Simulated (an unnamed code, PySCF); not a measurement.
C₃H₉BO, singlet, geometry from GFN2-xTB, with bond 3-2 at 2.4 times its length. Base run: PySCF with CASSCF(2,3)/STO-3G.

PySCF was given this input:
```python
from pyscf import gto, scf, mcscf
import numpy

mol = gto.Mole()
mol.atom = '''
    B     0.009766    0.415966    0.453313
    C    -1.277293   -0.301348    1.061230
    H    -0.855938   -2.861859    1.353520
    H    -2.133812   -0.206577    0.397623
    H    -1.569008    0.094030    2.033677
    C     0.530169    0.097060   -1.022250
    C     0.195879   -1.294073   -1.562164
    H     1.609734    0.250004   -1.074968
    H     0.094576    0.840258   -1.696997
    H    -0.879584   -1.451139   -1.582243
    H     0.640565   -2.063622   -0.935275
    H     0.577554   -1.417778   -2.573998
    O     0.703960    1.334769    1.138212
    H     0.388660    1.555241    2.016010
'''
mol.basis = 'sto-3g'
mol.charge = 0
mol.spin = 0
mol.verbose = 3
mol.build()

mf = scf.RHF(mol)
mf.kernel()
mc = mcscf.CASSCF(mf, 3, 2)
mc.fix_spin_(ss=0.0)
mc.kernel()
occ = numpy.linalg.eigvalsh(mc.fcisolver.make_rdm1(mc.ci, mc.ncas, mc.nelecas))[::-1]
ss = mc.fcisolver.spin_square(mc.ci, mc.ncas, mc.nelecas)[0]
print('natural occupations', occ.round(4), ' <S^2>', round(ss, 4))
```

Programs used: unnamed code, PySCF; a row that names a program was run with it.

The base run was repeated with changes; each row names its change, and settings that it needs were set with it.

| change | ΔE vs base (mEh) | natural occupations | <S^2> of the state | outcome |
|---|---|---|---|---|
| base | 0.000 | 1.30 0.70 0.00 | 0.00 | converged |
| active space = 8 electrons, 7 orbitals | (withheld) | (withheld) | 0.00 | converged |
| start = MP2 natural orbitals | 0.000 | 1.30 0.70 0.00 | 0.00 | converged |
| active space = 8 electrons, 6 orbitals | - | - | - | not converged |
| conv_tol = 1e-5 | 0.004 | 1.30 0.70 0.00 | 0.00 | converged |
| active space = 10 electrons, 9 orbitals | -52.270 | 2.00 1.98 1.98 1.97 1.31 0.70 0.03 0.02 0.02 | 0.00 | converged |
| code = unnamed; correction = SC-NEVPT2, all electrons | -218.5 | - | - | converged |
| active space = 6 electrons, 6 orbitals | (withheld) | (withheld) | 0.00 | converged |
| correction = SC-NEVPT2 | -218.5 | 1.30 0.70 0.00 | 0.00 | converged |
| orbitals = fixed (CASCI) | (withheld) | (withheld) | 0.00 | converged |
| code = unnamed | 0.030 | - | - | converged |

### Question
Complete the blanks.

### Answer

- active space = 8 electrons, 7 orbitals, ΔE vs base (mEh): -36.707
- active space = 8 electrons, 7 orbitals, natural occupations: 2.00 1.99 1.98 1.30 0.70 0.02 0.01
- active space = 6 electrons, 6 orbitals, ΔE vs base (mEh): -34.881
- active space = 6 electrons, 6 orbitals, natural occupations: 1.99 1.98 1.30 0.70 0.02 0.01
- orbitals = fixed (CASCI), ΔE vs base (mEh): 6.691
- orbitals = fixed (CASCI), natural occupations: 1.31 0.69 0.00

Active orbitals are taken around the Fermi level unless the row says otherwise; CASSCF can end in different local minima, and two programs can end on different orbitals. State-averaged rows give the lowest state.

The unnamed code warned in this series: the state or the total is in doubt.
